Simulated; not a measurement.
Two isomers of C7H12: A = `CC1=CCCCC1`, B = `CC=C1CCCC1`.

Gas-phase electronic energies from the program, PBE0-D4/def2-TZVP geometries. CCSD(T)/CBS is the MP2 limit (def2-TZVPP, def2-QZVPP) plus CCSD(T) − MP2 in def2-TZVPP, frozen cores. DFT in def2-TZVPP. B3LYP here is the variant with VWN-RPA as its local correlation; programs differ in this.

A:

```xyz
19

C    -2.436    0.044   -0.495
C    -0.992   -0.001   -0.117
C    -0.590   -0.116    1.148
C     0.842   -0.126    1.582
C     1.779    0.343    0.478
C     1.403   -0.299   -0.847
C    -0.010    0.094   -1.250
H    -2.697   -0.792   -1.153
H    -2.667    0.960   -1.049
H    -3.085    0.005    0.382
H    -1.342   -0.205    1.928
H     1.120   -1.139    1.904
H     0.959    0.504    2.470
H     2.817    0.117    0.739
H     1.707    1.432    0.381
H     2.111   -0.018   -1.632
H     1.459   -1.389   -0.746
H    -0.358   -0.535   -2.078
H    -0.021    1.121   -1.643
```

B:

Z-matrix (Å, degrees):
```
C
C 1 1.491
H 1 1.095 2 111.1
H 1 1.091 2 112.1 3 120.7
H 1 1.095 2 111.3 3 -118.4
C 2 1.329 1 125.8 3 -121.4
H 2 1.089 1 116.2 3 58.5
C 6 1.510 2 125.1 1 179.8
C 6 1.514 2 126.4 1 1.4
C 8 1.527 6 104.1 2 -160.8
H 8 1.097 6 109.7 2 82.4
H 8 1.092 6 112.7 2 -36.8
C 9 1.531 6 104.7 2 -174.5
H 9 1.093 6 112.8 2 -51.5
H 9 1.096 6 109.8 2 67.2
H 10 1.092 8 113.3 6 -158.4
H 10 1.095 8 109.9 6 81.2
H 13 1.092 9 113.0 6 -152.3
H 13 1.095 9 109.8 6 87.8
```

Q: Which is lower in electronic energy at CCSD(T)/CBS, and by how much? (Best estimate.)

A: The calculation gave: A, by 6.0 kcal/mol.

Q: Give E(B) − E(A) in kcal/mol with B2PLYP, CCSD(T)/def2-TZVPP, ωB97M-V, PBE0-D4, B3LYP, CCSD/def2-TZVPP, r2SCAN-D4. (An estimate is asked.)

A: Computed: B2PLYP 5.6, CCSD(T)/def2-TZVPP 5.8, ωB97M-V 5.6, PBE0-D4 5.8, B3LYP 5.3, CCSD/def2-TZVPP 5.9, r2SCAN-D4 5.8. None reverses the order clearly.

Largest T1 diagnostic: 0.010.

Wall times of runs on species here (19 atoms): B97M-V/def2-TZVPP single point, 5.5 s; PBE0-D4/def2-TZVPP single point (2 runs), 4.7 to 9.5 s each; MP2/def2-QZVPP single point (2 runs), 7 to 11 s each; wB97M-V/def2-TZVPP single point (2 runs), 7 to 11 s each; CCSD(T)/def2-TZVPP single point (2 runs), 13 to 17 s each; PBE0-D4/def2-TZVP relaxation (2 runs), 11 to 21 s each. They ran on one NVIDIA H100 GPU, with 2 threads of AMD EPYC 7R13. The hosts and some GPUs were shared, and the program was a development build.
